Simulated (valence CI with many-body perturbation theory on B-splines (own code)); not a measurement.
Pa¹⁰⁺: what each term of the Hamiltonian does

Computed by configuration interaction combined with many-body perturbation theory (CI+MBPT): three valence electrons over a frozen Dirac-Fock core [Xe] 4f14 5d10, a basis of 8 s, 8 p, 9 d, 9 f, 6 g, 3 h, 2 i functions for each j, with the one-electron correlation potential Σ1 (screened to all orders), the two-electron term Σ2, the three-electron term Σ3, Breit, model QED; selected single and double excitations, second order for the rest, scaled by the run's own slope (own B-spline code, finite nucleus).

No measured spectrum was set against this ion. As an estimate, levels hold to about 250 cm⁻¹ or 0.2 % of their energy and the worst to 1 %, as in measured heavy ions of charge 2 to 7; those with d or f electrons hold less well. Core correlation moves these levels by up to 16000 cm⁻¹, and in measured spectra 5 to 20 % of such shifts remained as error; rates that hang on mixing are uncertain with them.

Each rung adds one term. CI alone is the Dirac-Coulomb CI over the frozen core; QED comes last and gives the full result, which names the levels. Energies are above (6s^2 6p1/2) J=1/2 on the same rung, in cm⁻¹.

Levels are named by their leading jj configuration (3d3/2^4 stands for four electrons in 3d with j = 3/2), which in mixed levels can hold well under half, so a name can repeat and another be missing. Letters in brackets count levels of one name in rising energy.

```tsv
Level	CI alone	Σ1	Σ2	Σ3	Breit	QED	Full
(6s^2 6p3/2) J=3/2	98068	+2684	+746	+24	-1059	+53	100516
(5f5/2 6s^2) J=5/2	167505	+1241	-9270	-105	-2259	-323	156789
(6s 6p1/2^2) J=1/2	158336	+1681	+3503	-116	+623	-1190	162836
(5f7/2 6s^2) J=7/2	173883	+2073	-9059	-118	-2515	-285	163978
(6s 6p1/2 6p3/2) J=3/2 [a]	232289	+4035	+6979	+26	-383	-1140	241807
(6s 6p1/2 6p3/2) J=5/2	248322	+4263	+4648	+128	-444	-1130	255787
(6s 6p1/2 6p3/2) J=3/2 [b]	271054	+4591	+171	+6	-471	-1107	274244
(6s 6p1/2 6p3/2) J=1/2	283430	+4345	-5583	-110	-358	-1117	280608
(5f5/2 6s 6p1/2) J=5/2 [a]	302204	+2678	-3145	-412	-1598	-1475	298252
(5f7/2 6s 6p1/2) J=7/2 [a]	310275	+3231	-3553	-251	-1754	-1457	306490
(5f7/2 6s 6p1/2) J=7/2 [b]	316733	+3157	-4526	-319	-1773	-1459	311813
(5f5/2 6s 6p1/2) J=3/2	315374	+3397	-3956	+199	-1627	-1394	311993
(5f5/2 6s 6p1/2) J=5/2 [b]	318713	+3234	-5105	-206	-1706	-1448	313482
(5f7/2 6s 6p1/2) J=9/2	323035	+3705	-4188	-143	-1930	-1440	319038
(5f7/2 6s 6p1/2) J=5/2	328797	+4370	-2928	-180	-1824	-1455	326779
(5f7/2 6s 6p1/2) J=7/2 [c]	333459	+3639	-4503	-964	-1881	-1459	328291
(6s 6p3/2^2) J=5/2	337661	+6455	+4402	-22	-1524	-812	346159
(6s^2 6d3/2) J=3/2	347818	+7837	-4477	-59	-1433	-314	349372
(6s^2 6d5/2) J=5/2	370496	+8353	-4769	+103	-1640	-472	372071
```

The middle columns are the shifts that each term adds.

Question: How does the ionisation energy move along the ladder, and which term matters most?

Answer: CI alone 152.39, + Σ1 154.62, + Σ2 154.16, + Σ3 154.13, + Breit 153.92, + QED 153.92 eV. The largest step is Σ1, 2.23 eV. NIST lists 153 ± 2.4 eV (theoretical).

Run time: the calculation behind this needed 3.5 min of wall time on one thread of Intel Xeon at 2.3 GHz. The host was shared, so the time is rough.
